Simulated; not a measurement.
Reactions of CH7NSiSn (`[SiH3]N=[CH][SnH3]`).

Calculated with an electronic-structure code (gas phase, PBE0-D4/def2-TZVP geometries, no zero-point term in ΔE). CCSD(T)/CBS is the MP2 limit (def2-TZVPP, def2-QZVPP) plus CCSD(T) − MP2 in def2-TZVPP, frozen cores. This one scheme is used for every species. Double bonds are as drawn, so ΔE can hold a change between cis and trans. DFT in def2-TZVPP. def2 core potentials past Kr. For Br, Ge, Sn outer-core shells are correlated without core-valence functions, which leaves a few kJ/mol of doubt a bond. Scalar relativity is left out up to krypton. Each species was taken in one conformer, which may not be the lowest.

| reaction | CCSD(T)/CBS(def2) (eV) |
| --- | --- |
| `[SiH3]/N=[CH]\[SnH3]` + `FCCCl` → `FCC([SiH3])Cl` + `N=[CH][SnH3]` | 0.48 |
| `[SiH3]/N=[CH]\[SnH3]` + `O[Si](O)(F)Cl` → `O[Si](F)(Cl)O[SiH3]` + `N=[CH][SnH3]` | -0.72 |
| `[SiH3]/N=[CH]\[SnH3]` + H₂O → `O/C=N/[SiH3]` + `[SnH4]` | -0.32 |
| `[SiH3]/N=[CH]\[SnH3]` + `O[Si]1(O)CO1` → `O[Si]1(O[SiH3])CO1` + `N=[CH][SnH3]` | -0.72 |
| `[SiH3]/N=[CH]\[SnH3]` + `CB(O)F` → `CB(F)O[SiH3]` + `N=[CH][SnH3]` | -0.53 |
| `[SiH3]/N=[CH]\[SnH3]` + `O[SiH](Br)O[SiH3]` → `[SiH3]O[SiH](Br)O[SiH3]` + `N=[CH][SnH3]` | ? |
| `[SiH3]/N=[CH]\[SnH3]` + `[OH][GeH]([OH])[OH]` → `[OH][GeH]([OH])[O][SiH3]` + `N=[CH][SnH3]` | ? |

**Question.** Fill in the missing values. (Best estimate.)

**Answer.** Computed: `[SiH3]/N=[CH]\[SnH3]` + `O[SiH](Br)O[SiH3]` → `[SiH3]O[SiH](Br)O[SiH3]` + `N=[CH][SnH3]`: -0.74 eV; `[SiH3]/N=[CH]\[SnH3]` + `[OH][GeH]([OH])[OH]` → `[OH][GeH]([OH])[O][SiH3]` + `N=[CH][SnH3]`: -0.69 eV.

Largest T1 diagnostic: 0.015, for `[SiH3]/N=[CH]\[SnH3]`.

Wall times of runs on species here (3 to 13 atoms): PBE0-D4/def2-TZVPP single point (17 runs), 0.2 to 6 s each on 2 to 4 threads, plus one NVIDIA H100 GPU for 3 of the runs; PBE0-D4/def2-TZVP vibrational analysis (9 runs), 0.8 s to 3 min each on 2 to 4 threads. They ran on various AMD EPYC and Arm Neoverse processors (where recorded). Some hosts and some GPUs were shared with other jobs. The program was a development build.
